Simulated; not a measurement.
PBE against B3LYP (VWN5) for Ga(Me)2 (SMILES [CH3][Ga][CH3]), multiplicity 2. Each level is taken at its own relaxed geometries (where no basis is named, def2-TZVP; DFT functionals carry a dispersion term only where D3 is named).

The structure compared is the lowest at B3LYP (VWN5) among those that both levels reach and that pass the checks made (modes over 15 cm⁻¹, clear bonding, no singlet with degenerate open orbitals and, where defined, T1 under 0.022 for singlets or 0.03 for open shells and <S²> within 0.1 of the pure value). Its geometry at B3LYP (VWN5):

```xyz
9

Ga     0.6501    -0.4419     0.7244
C      1.3357     0.0961    -1.1010
H      2.3942    -0.1185    -1.2357
H      1.1663     1.1686    -1.2350
H      0.7602    -0.4392    -1.8620
C     -1.3036    -0.1181     1.1369
H     -1.9092    -0.6618     0.4059
H     -1.5112     0.9503     1.0267
H     -1.5826    -0.4356     2.1399
```
Charge 0, spin multiplicity 2.

```tsv
quantity	PBE	B3LYP (VWN5)	PBE − B3LYP (VWN5)
C[CH][GaH2] (Cs) above [CH3][Ga][CH3] (kcal/mol)	26.9	25.3	+1.5
mean C–Ga bond (Å)	2.019	2.023	-0.004
mean C–H bond (Å)	1.100	1.092	+0.008
highest mode (cm⁻¹)	3082	3129	-47
harmonic zero-point energy (kcal/mol)	42.45	43.47	-1.02
```

Energy differences are electronic, without zero-point terms. The ab initio and DFT runs are unrestricted. Only some starts were tried; other isomers or loose complexes may lie lower. Modes are matched by rank, not by symmetry. 

B3LYP (VWN5) is itself an approximate functional, so these are differences between two approximations. Differences are taken before rounding.
Like structures have the same bonds, angles within 12° and torsions within 30°; open shells and d-metal species must also agree within 0.045 Å and 12 % in the top mode, and such a diatomic may not be both longer by over 0.015 Å and stiffer by over 3 % at one level, to screen out the grossest mismatches of electronic state.
Bonds are judged by distance (1.2 times the sum of covalent radii, 1.32 for bridging hydrogen, 1.5 where pieces are held stiffly; atoms across a flat four-ring of two O, N, S or halogen bridges, and doubly bridged s-block atoms, are not joined).
